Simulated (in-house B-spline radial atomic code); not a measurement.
# Binding energies in Bk

NIST's tabulated ground configuration is [Rn] 5f9 7s2; each binding energy is the energy of the ion with one electron taken from that subshell, relaxed, less that of the parent. Method: Dirac-Hartree-Fock, average of configuration, Fermi nucleus of rms radius 5.81532 fm. Calculated with a radial B-spline atomic code at the basis-set limit. Energies include first-order Breit, QED and recoil terms.

```tsv
subshell	X-ray name	binding energy (eV)	-ε (eV)	relaxation (eV)
1s	K	131553	132554.5	112.8
2s	L1	25270.3	25466.2	68.9
2p1/2	L2	24374.5	24577.5	75.1
2p3/2	L3	19438.4	19576.0	67.9
3s	M1	6557.8	6626.1	40.9
3p1/2	M2	6151.4	6220.9	42.6
3p3/2	M3	4988.9	5041.5	38.6
3d3/2	M4	4359.1	4411.7	42.6
4s	N1	1758.9	1787.0	21.1
4p1/2	N2	1572.2	1600.0	21.4
4p3/2	N3	1258.4	1280.6	19.2
4d3/2	N4	963.4	984.7	19.7
4d5/2	N5	906.8	926.7	19.0
5s	O1	409	420.9	10.2
5p1/2	O2	331.9	343.2	9.9
5p3/2	O3	254.4	263.5	8.6
5d3/2	O4	139.2	147.0	7.6
5d5/2	O5	127.5	134.8	7.2
6s	P1	62.14	65.42	2.97
6p1/2	P2	37.45	40.32	2.66
6p3/2	P3	24.91	26.89	1.94
5f	-	6.12	10.19	4.22
7s	-	5.13	5.34	0.20
```

Relaxation = -ε minus the binding energy without Breit, QED and recoil terms.

Emission lines follow as differences of binding energies, with λ = 12398.42 eV·Å / E:

| line | holes | energy (eV) | wavelength (Å) |
| --- | --- | --- | --- |
| K-L3 | 1s → 2p3/2 | 112115.0 | 0.11059 |
| K-L2 | 1s → 2p1/2 | 107178.9 | 0.11568 |
| K-M3 | 1s → 3p3/2 | 126564.5 | 0.097961 |
| L2-M4 | 2p1/2 → 3d3/2 | 20015.4 | 0.61944 |
| L1-M3 | 2s → 3p3/2 | 20281.4 | 0.61132 |
| L3-M1 | 2p3/2 → 3s | 12880.6 | 0.96257 |
| L2-N4 | 2p1/2 → 4d3/2 | 23411.1 | 0.5296 |

Task: What screening constant σ does Moseley's law, E = (3/4)·13.6057 eV·(Z - σ)², need for K-L3?

Result: σ = -7.82.

Moseley's non-relativistic formula needs a falling, then negative, screening constant for heavy elements, because relativity binds the 1s electron more strongly than the formula allows.

Task: What does it cost to remove both a 2s and a 2p3/2 electron?

Result: 45001 eV, which is 292 eV more than the two single binding energies together.

Task: What does it cost to remove both a 4p3/2 and a 4d3/2 electron?

Result: 2257.1 eV, which is 35.32 eV more than the two single binding energies together.

Task: What does it cost to remove both a 4p1/2 and a 5f electron?

Result: 1593.4 eV, which is 15.08 eV more than the two single binding energies together.

Cost: 40 timed runs behind this needed 2 to 3.4 s of wall time each (median 2.2 s), on one thread (processor not recorded).
